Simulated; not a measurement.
Reactions of CH6ClFSi2, SMILES `F[SiH2]C[SiH2]Cl`.

Program: an electronic-structure code. Geometries: PBE0-D4/def2-TZVP. ΔE: electronic, gas phase. CBS: MP2 limit from def2 TZ/QZ plus the TZ coupled-cluster correction, frozen cores. This one scheme is used for every species. Each species was taken in one conformer, which may not be the lowest.

Task: Order these by ΔE at CCSD(T)/CBS, lowest first. (Best estimate.)
A. `F[SiH2]C[SiH2]Cl` + `[SiH3]S` → `[SiH3]SC[SiH2]Cl` + `F[SiH3]`
B. `F[SiH2]C[SiH2]Cl` + `NBO` → `NBOC[SiH2]F` + `[SiH3]Cl`
C. `F[SiH2]C[SiH2]Cl` + `C[SiH](S)Cl` → `C[SiH](Cl)S[SiH2]Cl` + `C[SiH2]F`
D. `F[SiH2]C[SiH2]Cl` + `O[SiH3]` → `F[SiH2]O[SiH3]` + `C[SiH2]Cl`
E. `F[SiH2]C[SiH2]Cl` + H₂ → `C[SiH2]Cl` + `F[SiH3]`

Result: D (-1.26 eV), C (-0.63 eV), E (-0.09 eV), A (+0.77 eV), B (+1.34 eV).

Largest T1 diagnostic: 0.012, for `NBOC[SiH2]F`.

Wall times of runs on species here: PBE0-D4/def2-TZVP vibrational analysis (11 runs), 0.15 s to 2.2 min each. They ran on 2 to 4 threads of AMD EPYC 7R13 or Arm Neoverse V2 (where recorded). Some shared hosts; development build.
